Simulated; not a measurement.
PBE against PBE0 for CH8OSi2, multiplicity 1. Each level is taken at its own relaxed geometries (where no basis is named, def2-TZVP; DFT functionals carry a dispersion term only where D3 is named).

The structure compared is the lowest at PBE0 among those that both levels reach and that pass the checks made (modes over 15 cm⁻¹, clear bonding, no singlet with degenerate open orbitals and, where defined, T1 under 0.022 for singlets or 0.03 for open shells and <S²> within 0.1 of the pure value). Its geometry at PBE0:

```xyz
12

Si    -0.5043     0.6070    -0.5216
O      0.6246    -0.3354     0.2049
Si     2.1969    -0.7669     0.2835
C     -2.1643     0.2672     0.2379
H     -0.1300     2.0378    -0.3453
H     -0.5236     0.3062    -1.9802
H      2.3449    -1.7978     1.3399
H      2.6481    -1.3259    -1.0185
H      3.0424     0.4094     0.6197
H     -2.4465    -0.7800     0.1075
H     -2.1577     0.4905     1.3072
H     -2.9305     0.8879    -0.2349
```
Charge 0, spin multiplicity 1.

| quantity | PBE | PBE0 | PBE − PBE0 |
|---|---|---|---|
| OC([SiH3])[SiH3] (C1) above C[SiH2]O[SiH3] (Cs) (kcal/mol) | 71.0 | 74.3 | -3.4 |
| C[SiH2][SiH2]O (C1) above C[SiH2]O[SiH3] (Cs) (kcal/mol) | 23.5 | 25.8 | -2.4 |
| CO[SiH2][SiH3] (C1) above C[SiH2]O[SiH3] (Cs) (kcal/mol) | 43.9 | 46.7 | -2.8 |
| C[Si@@H](O)[SiH3] (C1) above C[SiH2]O[SiH3] (Cs) (kcal/mol) | 21.5 | 23.7 | -2.2 |
| OC[SiH2][SiH3] (C1) above C[SiH2]O[SiH3] (Cs) (kcal/mol) | 65.3 | 69.3 | -4.0 |
| [SiH3]CO[SiH3] (Cs) above C[SiH2]O[SiH3] (Cs) (kcal/mol) | 49.7 | 51.8 | -2.2 |
| mean C–H bond (Å) | 1.100 | 1.093 | +0.007 |
| mean C–Si bond (Å) | 1.868 | 1.857 | +0.011 |
| mean O–Si bond (Å) | 1.655 | 1.636 | +0.019 |
| mean Si–H bond (Å) | 1.497 | 1.487 | +0.010 |
| highest mode (cm⁻¹) | 3062 | 3142 | -80 |
| harmonic zero-point energy (kcal/mol) | 50.90 | 52.47 | -1.57 |

Energy differences are electronic, without zero-point terms. The ab initio and DFT runs are restricted. Only some starts were tried; other isomers or loose complexes may lie lower. Modes are matched by rank, not by symmetry. 

PBE0 is itself an approximate functional, so these are differences between two approximations. Differences are taken before rounding.
Bonds are judged by distance (1.2 times the sum of covalent radii, 1.32 for bridging hydrogen, 1.5 where pieces are held stiffly; atoms across a flat four-ring of two O, N, S or halogen bridges, and doubly bridged s-block atoms, are not joined).
